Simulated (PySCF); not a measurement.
What does the PBE0-D3(BJ)/def2-SVP structure of InChI=1S/C8H6F3/c1-6-3-2-4-7(5-6)8(9,10)11/h2-5H,1H2/q+1 look like in three dimensions? (Charge +1.)

Z-matrix in Å and degrees, rows numbered from 1:
```
C 
C   1  1.3714
C   2  1.4380  1  120.42
C   3  1.3764  2  119.91  1   179.60
C   4  1.4042  3  119.31  2    -0.06
C   5  1.4108  4  121.97  3     0.17
C   6  1.5175  5  118.89  4   179.85
F   7  1.3258  6  109.89  5   -64.43
F   7  1.3266  6  109.74  5    54.70
F   7  1.3256  6  110.73  5   175.08
C   6  1.3726  5  119.67  4    -0.15
H   1  1.0953  2  121.36  3     0.10
H   1  1.0955  2  121.25  3  -179.79
H   3  1.0931  2  119.24  1    -0.33
H   4  1.0915  3  120.87  2  -179.95
H   5  1.0949  4  119.21  3  -179.73
H  11  1.0928  2  119.99  1     0.24
```

C3 (aromatic CH carbon) is planar (angles 120.9°, 119.9° and 119.2°, sum 360.0°, 0.00 Å off the plane of its three neighbours). All 3 C–F bonds measure 1.326 to 1.327 Å. The 8 C–C bonds span 1.371 Å (C1–C2, drawn single) to 1.518 Å (C6–C7, drawn single), a spread of 0.147 Å. C11 (aromatic CH carbon) is planar (angles 120.4°, 120.0° and 119.6°, sum 360.0°, 0.00 Å off the plane of its three neighbours).

Method: PBE0-D3(BJ)/def2-SVP geometry optimisation, gas phase (PySCF 2.14.0).

Point group: near Cs, missed by 0.18 Å at most; the miss may be what the optimiser left on a soft mode. Stationary, but not proved a minimum.

Timing: the PBE0-D3(BJ)/def2-SVP geometry optimisation behind this (17 atoms in its input) took 1.9 min of wall time on 2 threads of Intel Xeon, with a peak memory of 0.85 GiB. The host was shared with other jobs, which can slow a run.
